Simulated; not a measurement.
Reactions of `[CH3][Al]([F])[C]#N`.

Computed with an electronic-structure code on PBE0-D4/def2-TZVP structures; ΔE is electronic, products minus reactants. CBS: MP2 limit from def2 TZ/QZ plus the TZ coupled-cluster correction, frozen cores. This one scheme is used for every species. DFT in def2-TZVPP. def2 core potentials past Kr. For Ge, I outer-core shells are correlated without core-valence functions, which leaves a few kJ/mol of doubt a bond. Scalar relativity is left out up to krypton. One conformer a species, not always the lowest.

```tsv
reaction	CCSD(T)/CBS(def2) (kcal/mol)
`[CH3][Al]([F])[C]#N` + H₂ → `[CH3][AlH][C]#N` + H–F	?
`[CH3][Al]([F])[C]#N` + `[OH][GeH3]` → `[CH3][Al]([F])[O][GeH3]` + `C#N`	-21.1
`[CH3][Al]([F])[C]#N` + H₂O → `[CH3][Al]([OH])[F]` + `C#N`	-16.7
`[CH3][Al]([F])[C]#N` + H₂S → `[CH3][Al]([F])[SH]` + `C#N`	-11.1
`[CH3][Al]([F])[C]#N` + `CC=O` → `C[C](=O)[Al]([CH3])[F]` + `C#N`	23.3
`[CH3][Al]([F])[C]#N` + `C#N` → `[CH3][Al]([C]#N)[C]#N` + H–F	?
`[CH3][Al]([F])[C]#N` → `N=[C]1[AlH][CH]1F`	135.2
`[CH3][Al]([F])[C]#N` + HI → `[CH3][Al]([F])[I]` + `C#N`	-21.0
`[CH3][Al]([F])[C]#N` + H–F → `N#[C][Al]([F])[F]` + CH₄	?
`[CH3][Al]([F])[C]#N` + CH₄ → `[CH3][Al]([CH3])[C]#N` + H–F	44.6
```

Question: Fill in the missing values. (An estimate is asked.)

Answer: The calculation gave: `[CH3][Al]([F])[C]#N` + H₂ → `[CH3][AlH][C]#N` + H–F: +40.3 kcal/mol; `[CH3][Al]([F])[C]#N` + `C#N` → `[CH3][Al]([C]#N)[C]#N` + H–F: +28.5 kcal/mol; `[CH3][Al]([F])[C]#N` + H–F → `N#[C][Al]([F])[F]` + CH₄: -40.8 kcal/mol.

Largest T1 diagnostic: 0.016, for `N=[C]1[AlH][CH]1F`.

Wall times of runs on species here (2 to 12 atoms): PBE0-D4/def2-TZVPP single point (20 runs), 0.05 to 7 s each; PBE0-D4/def2-TZVP vibrational analysis (18 runs), 0.15 s to 5.1 min each. They ran on 2 to 4 threads of various AMD EPYC, Arm Neoverse and Intel Xeon processors (where recorded). Some hosts were shared with other jobs. The program was a development build.
